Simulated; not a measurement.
Consider the substitution at a C–C bond: `C=COCC` + `[NH]=[Nb]([OH])([OH])[F]` → `C[O][Nb](=[NH])([OH])[F]` + `C=COC`.

Calculated with an electronic-structure code (gas phase, PBE0-D4/def2-TZVP geometries, no zero-point term in ΔE). CCSD(T)/CBS adds triple-zeta CCSD(T) − MP2 to the extrapolated MP2 energy (def2 sets, frozen cores). Functionals use def2-TZVPP. Elements past krypton have def2 core potentials. For Nb outer-core shells are correlated without core-valence functions, which leaves a few kJ/mol of doubt a bond. One conformer a species, not always the lowest.

```csv
level,ΔE (kJ/mol)
PBE,53.8
MP2/CBS(def2),61.0
```

Q: What does CCSD(T)/CBS give? (Best estimate.)

A: the program gave: +58.1 kJ/mol. The listed levels differ from it by -4.3, 2.9 kJ/mol.

Largest T1 diagnostic among the species: 0.021, so the coupled-cluster value is less sure than usual.

From BLYP to BHLYP (50 % exact exchange), in def2-TZVPP and without D4, ΔE moves by +6.0 kJ/mol. Leaving LDA and LC-ωPBE aside and taking each functional with its dispersion term where it has one, the values, not all of them listed here, spread over 11.7 kJ/mol, from BLYP-D4 to PBE-QIDH. LDA lies +4.8 kJ/mol from PBE without D4.

CCSD(T)/CBS has its own doubt, a few kJ/mol and more with outer-core shells, so smaller differences from it don't rank the levels.

Wall times of runs on species here (8 to 13 atoms): BLYP-D4/def2-TZVPP single point (4 runs), 2.1 to 9 s each on 2 to 4 threads; CCSD(T)/def2-TZVPP single point (4 runs), 15 s to 3.6 min each on 2 to 4 threads, plus one NVIDIA H100 GPU for one of the runs. The processor was Arm Neoverse V1 (where recorded). Some hosts and some GPUs were shared, so the times are rough. The program was a development build.
